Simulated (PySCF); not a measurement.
C₂H₇FSSi. Atoms are numbered in the order given.

```xyz
12

C      1.5671    -0.1392    -1.2504
Si     0.1218    -0.3137    -0.0809
C     -1.2581    -1.3503    -0.7940
F      0.6536    -1.0357     1.2865
S     -0.5896     1.6035     0.6107
H      1.2666     0.3887    -2.1707
H      2.3815     0.4338    -0.7804
H      1.9567    -1.1298    -1.5394
H     -2.0711    -1.4739    -0.0618
H     -1.6808    -0.8757    -1.6952
H     -0.8878    -2.3493    -1.0791
H     -0.9740     2.0003    -0.6248
```
Charge 0, spin multiplicity 1.

Coordinates come from a TPSSh-D3(BJ)/def2-SVP optimisation. The structure was generated by enumeration, and PubChem lists no compound with its InChIKey, so it may never have been made. Other conformers were not sampled.

Computed with PySCF with PBE/def2-TZVP.

Atomic charges (e):

```json
[
 {"atom": "C1", "Löwdin": "?", "IAO": "-0.76", "meta-Löwdin": "-0.63", "Mulliken": "-0.45"},
 {"atom": "Si2", "Löwdin": "-0.14", "IAO": "1.27", "meta-Löwdin": "1.12", "Mulliken": "0.54"},
 {"atom": "C3", "Löwdin": "?", "IAO": "-0.76", "meta-Löwdin": "-0.63", "Mulliken": "-0.45"},
 {"atom": "F4", "Löwdin": "?", "IAO": "-0.52", "meta-Löwdin": "-0.49", "Mulliken": "-0.29"},
 {"atom": "S5", "Löwdin": "?", "IAO": "-0.34", "meta-Löwdin": "-0.32", "Mulliken": "-0.31"},
 {"atom": "H6", "Löwdin": "0.14", "IAO": "0.16", "meta-Löwdin": "0.14", "Mulliken": "0.13"},
 {"atom": "H7", "Löwdin": "0.14", "IAO": "0.17", "meta-Löwdin": "0.14", "Mulliken": "0.15"},
 {"atom": "H8", "Löwdin": "0.14", "IAO": "0.17", "meta-Löwdin": "0.14", "Mulliken": "0.13"},
 {"atom": "H9", "Löwdin": "0.14", "IAO": "0.17", "meta-Löwdin": "0.14", "Mulliken": "0.15"},
 {"atom": "H10", "Löwdin": "0.14", "IAO": "0.16", "meta-Löwdin": "0.14", "Mulliken": "0.13"},
 {"atom": "H11", "Löwdin": "0.14", "IAO": "0.17", "meta-Löwdin": "0.14", "Mulliken": "0.13"},
 {"atom": "H12", "Löwdin": "0.06", "IAO": "0.10", "meta-Löwdin": "0.11", "Mulliken": "0.15"}
]
```

What belongs in the gaps? (An estimate is asked for; the answer gives what the named calculation found.)


- C1, Löwdin: -0.45
- C3, Löwdin: -0.45
- F4, Löwdin: 0.01
- S5, Löwdin: 0.14

Computed Mayer and Wiberg (Löwdin basis) orders of the bonds:
```
bond    Mayer  Wiberg
------  -----  ------
C1–Si2   0.98    1.20
Si2–C3   0.98    1.20
Si2–F4   1.12    1.67
Si2–S5   1.14    1.56
C1–H6    0.93    0.89
C1–H7    0.95    0.90
C1–H8    0.94    0.89
C3–H9    0.95    0.90
C3–H10   0.93    0.89
C3–H11   0.94    0.89
S5–H12   0.93    1.01
```
